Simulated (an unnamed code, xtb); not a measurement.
Molecule: Hg2, charge 2, multiplicity 1. SMILES: [Hg][Hg+2]

Atoms: Hg1, Hg2. Bonds: Hg1-Hg2.

Optimised bond lengths (Å) and angles (degrees) at several levels: GFN1-xTB with xtb; GFN2-xTB with xtb; HF/def2-TZVP with the unnamed code; SVWN5/def2-TZVP with the unnamed code; PBE0/def2-TZVP with the unnamed code; wB97X-V/def2-TZVP with the unnamed code; MP2/def2-TZVP with the unnamed code.

| coordinate | GFN1-xTB | GFN2-xTB | HF/def2-TZVP | SVWN5/def2-TZVP | PBE0/def2-TZVP | wB97X-V/def2-TZVP | MP2/def2-TZVP |
|---|---|---|---|---|---|---|---|
| Hg1-Hg2 | 2.554 | 2.629 | 2.712 | 2.615 | 2.675 | 2.642 | 2.598 |
